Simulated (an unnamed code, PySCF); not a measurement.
Here is a job for the unnamed code.
Unnamed-code input:
```yaml
crystal:
  periodic: [false, false, false]
  atoms:
    - {symbol: F, position_ang: [-0.00000000, -0.00000000, -1.32970099]}
    - {symbol: Ge, position_ang: [0.00000000, 0.00000000, 0.37397840]}
basis:
  gaussian:
    orbitals: def2-TZVP
hamiltonian:
  xc: {name: wB97X-V}
total_charge: 1
accuracy: high
```

Convert this to an input for PySCF.

Several could match; the one computed here: 
```python
from pyscf import gto, scf, dft

mol = gto.M(
    atom='''
F    -0.00000000   -0.00000000   -1.32970099
Ge    0.00000000    0.00000000    0.37397840
''',
    basis='def2-tzvp',
    charge=1,
    verbose=4,
)

mf = dft.RKS(mol)
mf.xc = 'wb97x_v'
mf.grids.atom_grid = (99, 590)
mf.grids.prune = None
mf.kernel()
```

Both were run: the unnamed code gave -2176.380009 Eh and PySCF -2176.380009 Eh, 0.000 mEh apart.
